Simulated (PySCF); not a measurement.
## Ra⁵⁰⁺: ionisation energy

Ra⁵⁰⁺ [Kr] 4d2 (3F) → Ra⁵¹⁺ [Kr] 4d1 (2D), as a difference of total energies. Calculation: PySCF 2.14, in an even-tempered Gaussian basis (18 s from 6.6 bohr⁻², ratio 2.5; 14 p from 8.6 bohr⁻², ratio 2.5; 8 d from 8.6 bohr⁻², ratio 2.5; 4 f from 35 bohr⁻², ratio 2.7; 3 g from 53 bohr⁻², ratio 2.7); the spin-free X2C one-electron Hamiltonian (Gaussian nucleus). Correlated levels: outer shells: [Ar] 3d10 frozen; virtual orbitals above 40 to 60 times the deepest correlated orbital energy dropped. The calculations carry no spin-orbit coupling.

```json
{"method": "UHF", "ionisation energy (eV)": "2781.3"}
{"method": "LDA", "ionisation energy (eV)": "2782.7"}
{"method": "PBE", "ionisation energy (eV)": "2783.0"}
{"method": "PBE0", "ionisation energy (eV)": "2783.0"}
{"method": "r2SCAN", "ionisation energy (eV)": "2782.9"}
{"method": "MP2 (outer shells)", "ionisation energy (eV)": "2781.0"}
{"method": "SCS-MP2 (outer shells)", "ionisation energy (eV)": "2781.0"}
```

Spin-orbit coupling is strong in these open shells (close to jj coupling). The scalar numbers leave it out and a first-order estimate fails, so it can dominate the gap to the real levels.

Breit and QED terms and the two-electron picture change are absent.

For comparison: 2806 ± 4 eV (theoretical estimate listed by NIST; NIST Atomic Spectra Database, ionization energies).
